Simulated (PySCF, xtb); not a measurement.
B(H)2(Me)(PH3) (CH8BP), SMILES BC.P (of its parts, which are bonded in the computed structure), neutral, multiplicity 1.

GFN2-xTB in xtb at its own geometry gives an orbital gap of 5.15 eV and a dipole moment of 3.58 D.

Geometry optimised at B3LYP-D3(BJ)/def2-SVP.

Problem. What does PBE/def2-TZVPD in PySCF give? (Estimate from the structure and the level; the computed values follow.)

Solution. gap 5.94 eV (levels -6.79 and -0.85 eV), dipole 3.53 D.
